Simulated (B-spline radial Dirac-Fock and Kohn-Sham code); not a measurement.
Calculated with a B-spline atomic structure program, using one-electron (LDA, Dirac) transition rates at Dirac-Fock energies. Free neutral atoms.

Question: Order these holes by fluorescence yield, smallest first.
A. Pm M5 (3d5/2)
B. Og L2 (2p1/2)
C. Mt M5 (3d5/2)
D. Ta K (1s)
E. Ni L2 (2p1/2)

Answer: A (0.00392), E (0.00813), C (0.0846), B (0.668), D (0.958).

Question: Order these holes by fluorescence yield, smallest first.
A. Be K (1s)
B. Mc L2 (2p1/2)
C. No M4 (3d3/2)
D. Fm M5 (3d5/2)
E. Pu M4 (3d3/2)

Answer: A (1.25e-14), E (0.0521), D (0.0625), C (0.0712), B (0.638).
